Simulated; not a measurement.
A rate constant, worked out

An elementary step of CH₆AlClN₂, singlet (CH₆AlClN₂ ([CH3][NH][Al]([NH2])[Cl]) → CH₃AlClN ([CH3][N][Al][Cl]) + NH₃ (still joined by a long Al–N bond); Al–N, N–H broken or loosened, N–H formed or tightened). The start structure is the reactant molecule, and the electronic barrier above it is 2.585 eV by CCSD(T) at an estimated basis limit (MP2 extrapolated from triple and quadruple zeta, plus CCSD(T) − MP2 in triple zeta). Computed with an electronic-structure code (basis: def2-TZVPP and def2-QZVPP); correlated methods freeze the cores. Extrapolation: Hartree–Fock as exp(−7.88 √X), correlation as X^−2.97. Harmonic wavenumbers at PBE0-D4/def2-TZVP, in cm⁻¹:

Start: 98, 113, 148, 172, 244, 291, 314, 340, 472, 476, 636, 765, 869, 1086, 1144, 1160, 1401, 1461, 1489, 1516, 1565, 3010, 3055, 3116, 3609, 3622, 3713.

Saddle: 965i, 83, 122, 141, 229, 265, 382, 405, 508, 702, 708, 790, 815, 1132, 1146, 1345, 1447, 1480, 1487, 1490, 1558, 1973, 2971, 3009, 3024, 3552, 3637.

Task: Work out the transition-state-theory rate constant at 900 K from these numbers alone (harmonic vibrations; rotation, path degeneracy and anharmonicity left out), and the Wigner tunnelling factor. Use 1 cm⁻¹ = 1.2398 × 10⁻⁴ eV and k_B = 8.617 × 10⁻⁵ eV/K.

Result: Zero-point energies, half the sums: start 35885/2 cm⁻¹ = 2.2246 eV; saddle, real modes only, 34401/2 cm⁻¹ = 2.1326 eV.
Barrier with zero-point energy: 2.585 + 2.1326 − 2.2246 = 2.4930 eV.
k_BT = 0.07756 eV, so the barrier is 32.14 k_BT.
Vibrational partition functions from the zero-point level, ln q = −Σ ln(1 − exp(−hν/k_BT)): start 14.041, saddle 12.241.
k = (k_BT/h) exp(ln q‡ − ln q) exp(−E0/k_BT), with log₁₀(k_BT/h in s⁻¹) = 13.27: log₁₀ k = 13.27 + (-1.800 − 32.14)/2.3026 = -1.47, so k ≈ 3 × 10^(-2) s⁻¹.
Wigner factor: 1 + (hν‡/k_BT)²/24 = 1 + (1.54)²/24 = 1.10. A change of 1 kcal/mol (0.043 eV) in the barrier would change k by a factor of 1.7 at this temperature.

The T1 diagnostic stays at or below 0.017.

Labels in which every atom is bracketed show which atoms are joined, not bond orders.

For scale, one of the runs: CCSD(T)/def2-TZVPP, 261 basis functions, launched by `dft run in.yaml --threads 8 --pin off --events-out ev --progress --plain --max-ram 19148MiB`. Time: 30 s of wall clock on 8 CPU threads of an Intel Xeon 6975P-C; the host was shared. Peak host memory: 6.7 GiB.
